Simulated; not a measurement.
The same group exchange along the group F, Cl, Br.

Program: an electronic-structure code. Geometries: PBE0-D4/def2-TZVP. ΔE: electronic, gas phase. CBS: MP2 limit from def2 TZ/QZ plus the TZ coupled-cluster correction, frozen cores. This one scheme is used for every species. For Br outer-core shells are correlated without core-valence functions, which leaves a few kJ/mol of doubt a bond. Scalar relativity is left out up to krypton. Each species was taken in one conformer, which may not be the lowest. Close contacts that the SMILES don't draw, and that count in the energies: H···Si 1.62 Å in `C[SiH2]C1[SiH2][SiH2]1`.

Problem. Order these by ΔE at CCSD(T)/CBS, lowest first. (An estimate is asked.)
A. `C[SiH2]Br` + `CC1[SiH2][SiH2]1` → `C[SiH2]C1[SiH2][SiH2]1` + `CBr`
B. `C[SiH2]F` + `CC1[SiH2][SiH2]1` → `C[SiH2]C1[SiH2][SiH2]1` + fluoromethane
C. `C[SiH2]Cl` + `CC1[SiH2][SiH2]1` → `C[SiH2]C1[SiH2][SiH2]1` + `CCl`

Solution. A (+1.25 eV), C (+1.36 eV), B (+2.04 eV).

Largest T1 diagnostic: 0.014, for `C[SiH2]C1[SiH2][SiH2]1`.

Wall times of runs on species here: PBE0-D4/def2-TZVP vibrational analysis (6 runs), 7.5 to 74 s each. They ran on 2 threads of AMD EPYC 7R13 (where recorded). Some shared hosts; development build.
